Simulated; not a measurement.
Isolated molecules relaxed with PBE0-D4/def2-TZVP; ΔE leaves out vibrations. CCSD(T)/CBS adds triple-zeta CCSD(T) − MP2 to the extrapolated MP2 energy (def2 sets, frozen cores). This one scheme is used for every species. DFT in def2-TZVPP. B3LYP here is the variant with VWN-RPA as its local correlation; programs differ in this. Elements past krypton have def2 core potentials. For In outer-core shells are correlated without core-valence functions, which leaves a few kJ/mol of doubt a bond. Each species was taken in one conformer, which may not be the lowest.

`[NH2][InH][Cl]` + `CCNC` → `CC[N](C)[InH][Cl]` + NH₃  (ligand exchange at the In–N bond)

```json
{"level": "PBE-D4", "ΔE (kcal/mol)": "-0.3", "difference from CCSD(T)/CBS": "0.9"}
{"level": "r2SCAN-D4", "ΔE (kcal/mol)": "0.5", "difference from CCSD(T)/CBS": "1.7"}
{"level": "PBE0-D4", "ΔE (kcal/mol)": "0.6", "difference from CCSD(T)/CBS": "1.8"}
{"level": "r2SCAN", "ΔE (kcal/mol)": "1.1", "difference from CCSD(T)/CBS": "2.3"}
{"level": "PBE0", "ΔE (kcal/mol)": "2.3", "difference from CCSD(T)/CBS": "3.5"}
{"level": "B3LYP", "ΔE (kcal/mol)": "2.9", "difference from CCSD(T)/CBS": "4.1"}
{"level": "CCSD/def2-TZVPP", "ΔE (kcal/mol)": "0.3", "difference from CCSD(T)/CBS": "1.5"}
{"level": "CCSD(T)/def2-TZVPP", "ΔE (kcal/mol)": "-0.8", "difference from CCSD(T)/CBS": "0.4"}
{"level": "HF/def2-QZVPP", "ΔE (kcal/mol)": "5.5", "difference from CCSD(T)/CBS": "6.7"}
{"level": "CCSD/CBS(def2)", "ΔE (kcal/mol)": "-0.1", "difference from CCSD(T)/CBS": "1.1"}
{"level": "CCSD(T)/CBS", "ΔE (kcal/mol)": "-1.2", "difference from CCSD(T)/CBS": "0"}
```

Largest T1 diagnostic among the species: 0.015.

From PBE to PBE0 (25 % exact exchange), in def2-TZVPP and without D4, ΔE moves by +0.8 kcal/mol. In def2-TZVPP, CCSD(T) changes the Hartree–Fock value by −6.4 kcal/mol (the triples alone add −1.1 kcal/mol) and MP2 changes it by −7.2 kcal/mol. The D4 term adds −2.9 kcal/mol with B3LYP and −1.6 kcal/mol with PBE0; it sums over pairs of atoms, weighted by their polarisabilities, and B3LYP, whose exchange is more repulsive, gets the larger term.

CCSD(T)/CBS has its own doubt, a few kJ/mol and more with outer-core shells, so smaller differences from it don't rank the levels.

Wall times of runs on species here (4 to 15 atoms): PBE-D4/def2-TZVPP single point (4 runs), 1.1 to 14 s each on 2 to 4 threads, plus one NVIDIA H100 GPU for one of the runs; r2SCAN-D4/def2-TZVPP single point (4 runs), 1.4 to 15 s each on 2 to 4 threads, plus one NVIDIA H100 GPU for one of the runs; PBE0-D4/def2-TZVP relaxation (4 runs), 2.4 to 38 s each on 2 to 4 threads, plus one NVIDIA H100 GPU for one of the runs; PBE0-D4/def2-TZVP vibrational analysis (3 runs), 7.5 s to 2.1 min each on 2 to 4 threads. The processor was AMD EPYC 7R13 (where recorded). Some hosts and some GPUs were shared, so the times are rough. The program was a development build.
